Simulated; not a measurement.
All-electron atom: At+ in [Hg] 6p4 (the NIST ground configuration).

Calculated with a radial shooting solver on a logarithmic mesh with Libxc functionals: scalar-relativistic Kohn-Sham, Slater X-alpha with alpha = 0.898, spin-polarised, spherical densities, finite nucleus; open shells are filled with parallel spins first (spin-orbit coupling, left out, can overturn this in heavy ions); Fermi nuclear charge, rms radius 5.5391 fm.

Energy parts (eV):
total: -625190.73
kinetic: 713710.82
electron-nucleus: -1562903.61
Hartree: 238379.92
exchange: -14377.85

Orbitals (lengths in bohr, moments of r in powers of bohr; r(max) is where P^2 peaks):
| orbital | occ. | eigenvalue (eV) | r(max) | <r> |
|---|---|---|---|---|
| 1s up | 1 | -96111.75 | 0.009298 | 0.01528 |
| 1s down | 1 | -96111.68 | 0.009298 | 0.01528 |
| 2s up | 1 | -17484.66 | 0.05426 | 0.06421 |
| 2s down | 1 | -17484.63 | 0.05426 | 0.06421 |
| 2p up | 3 | -14897.45 | 0.04546 | 0.05870 |
| 2p down | 3 | -14897.41 | 0.04546 | 0.05870 |
| 3s up | 1 | -4288.907 | 0.1530 | 0.1655 |
| 3s down | 1 | -4288.873 | 0.1530 | 0.1655 |
| 3p up | 3 | -3553.381 | 0.1537 | 0.1680 |
| 3p down | 3 | -3553.343 | 0.1537 | 0.1680 |
| 3d up | 5 | -2835.479 | 0.1252 | 0.1522 |
| 3d down | 5 | -2835.445 | 0.1252 | 0.1522 |
| 4s up | 1 | -1025.042 | 0.3423 | 0.3619 |
| 4s down | 1 | -1024.986 | 0.3423 | 0.3619 |
| 4p up | 3 | -783.2333 | 0.3621 | 0.3865 |
| 4p down | 3 | -783.1718 | 0.3621 | 0.3865 |
| 4d up | 5 | -513.2306 | 0.3663 | 0.4035 |
| 4d down | 5 | -513.1631 | 0.3663 | 0.4035 |
| 4f up | 7 | -217.1192 | 0.3245 | 0.4126 |
| 4f down | 7 | -217.0467 | 0.3245 | 0.4125 |
| 5s up | 1 | -202.4837 | 0.7307 | 0.7820 |
| 5s down | 1 | -202.3273 | 0.7308 | 0.7819 |
| 5p up | 3 | -131.9616 | 0.8123 | 0.8856 |
| 5p down | 3 | -131.7696 | 0.8123 | 0.8846 |
| 5d up | 5 | -53.3734 | 0.9521 | 1.102 |
| 5d down | 5 | -52.9160 | 0.9508 | 1.095 |
| 6s up | 1 | -31.0019 | 1.681 | 1.883 |
| 6s down | 1 | -29.0665 | 1.663 | 1.865 |
| 6p up | 3 | -16.9750 | 2.069 | 2.374 |
| 6p down | 1 | -14.7438 | 2.050 | 2.391 |

The highest occupied level is 6p down at -14.744 eV. Summed over all electrons, <r^2> = 60.46 bohr^2, which gives a Langevin (diamagnetic) susceptibility term of -47.9 x 10^-6 cm^3/mol. The spin density at the nucleus is -23.22 e/bohr^3 (1s -1.24, 2s 0.38, 3s 0.26, 4s -0.15, 5s -0.39, 6s -22.09). The electron density at the nucleus is 3.806e+06 e/bohr^3 (large components only). For comparison, the ionisation energy in NIST's Atomic Spectra Database is 17.88 eV (semi-empirical). In exact Kohn-Sham theory the highest level is minus the ionisation energy, but local and semilocal functionals leave it too shallow, through self-interaction and a potential that decays too fast; potentials with the right tail come closer. The density falls to 0.001 e/bohr^3 at r = 4.19 bohr. Spin moment in Bohr magnetons: 2.

Time and hardware: the calculation behind this took 0.36 s of wall time on one thread (processor not recorded).
